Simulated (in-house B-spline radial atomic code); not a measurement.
# RPA and G0W0 on CAM-B3LYP: Rf2+

Configuration [Rn] 5f14 7s2, mean-field start CAM-B3LYP. Computed with a B-spline radial code for spherical atoms: all electrons, scalar-relativistic (spin-free one-electron X2C), finite nucleus, each spin shell either full or empty, empty states to l = 9 with an (l + 1/2)⁻⁴ tail; G0W0 by contour deformation at full frequency.

Without the two-electron picture change, the correlation of inner shells comes somewhat too large for so heavy an element.

Command:
```bash
python run_gw.py task.json out
```
Settings (radii: box in bohr, nucleus in fm):
```
Z                        104
electrons                102
configuration            [Rn] 5f14 7s2
hamiltonian              x2c
method                   camb3lyp
lmax                     9
rms_radius               5.95324
spin_polarised           False
box_radius               17.55
intervals                68
ion_configuration        [Rn] 5f14 7s1
```

Run time, properties included: 40 s on 1 thread of Arm Neoverse N1, with other jobs on the host.

Energies (hartree):

```csv
term,value
mean-field total,-38529.50376
Hartree-Fock functional on these orbitals,-38516.04659
direct second order,-11.254
second-order exchange,2.695
SOSEX correction,2.5291
```

Task: What is the RPA correlation energy, and what remains with SOSEX?

Result: RPA gives -9.8077 hartree (-2.62 eV per electron); RPA + SOSEX gives -7.2785, and the second-order doubles -8.5589 hartree (no singles). SOSEX takes back 26 % of the RPA value.

Quasi-particle levels (eV):

```tsv
level	occupied	mean field	Σx - vxc	Σc	QP weight	G0W0
7s	yes	-22.288	0.06	?	?	?
5f	yes	-40.17	-6.62	1.95	0.888	-44.84
6d	no	-15.587	3.45	-2.11	0.919	-14.244
```

G0W0 = mean field + (Σx - vxc) + Σc, with Σc (partial-wave tail included) taken at the quasi-particle energy. Only the outer levels were computed. Levels of low weight are left out.

Task: Where does G0W0 put 7s?

Result: At -23.990 eV, with Σc = -1.76 eV and a quasi-particle weight of 0.950. The tabulated removal energy is 23.84 ± 0.04 eV (NIST, tabulated theory); the calculation leaves out spin-orbit coupling, Breit and QED terms, and what these don't explain is the method's own error.

Task: What does it cost to remove one electron (to [Rn] 5f14 7s1) by differences of total energies, each species on its own start (correlation terms add to the Hartree-Fock functional)?

Result: CAM-B3LYP 23.842 eV, Hartree-Fock functional 22.044 eV, + RPA 23.812 eV, + RPA + SOSEX 23.457 eV, + second order 24.562 eV. Tabulated: 23.84 ± 0.04 eV (NIST, tabulated theory); the calculation leaves out spin-orbit coupling, Breit and QED terms, and what these don't explain is the method's own error.
